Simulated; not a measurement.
Spin states of [CdI]+ ([Cd+][I]). Each multiplicity (1, 3) was relaxed separately, from its own r2SCANh/def2-TZVP with def2 ECPs geometry; that of the singlet:

```xyz
2

Cd    -0.8212    -0.6604    -0.7177
I      0.8212     0.6604     0.7177
```

Charge 1. Energies are electronic, without zero-point terms. Only these multiplicities were tried. The multiplicity alone is fixed; the spatial state is the one that the search reached.

**Question.** Give the order of the spin states from frozen-core CCSD(T)/def2-TZVP with def2 ECPs (restricted for the singlet, unrestricted otherwise).

**Answer.** Singlet < triplet. The singlet lies lowest; the triplet follows 23.5 kcal/mol above it.

| state | ΔE (kcal/mol) | <S²> of the reference | point group | bonding | Hessian |
|---|---|---|---|---|---|
| singlet | 0.0 | 0.00 | C∞v | same bonds | minimum |
| triplet | 23.5 | 2.01 | C∞v | same bonds | minimum |

- singlet: Distances (Å): Cd1–I2 2.573.
- triplet: Distances (Å): Cd1–I2 3.019.

Frozen orbitals beyond the core potentials: 4. Spin–orbit coupling is left out, which matters for heavy atoms.
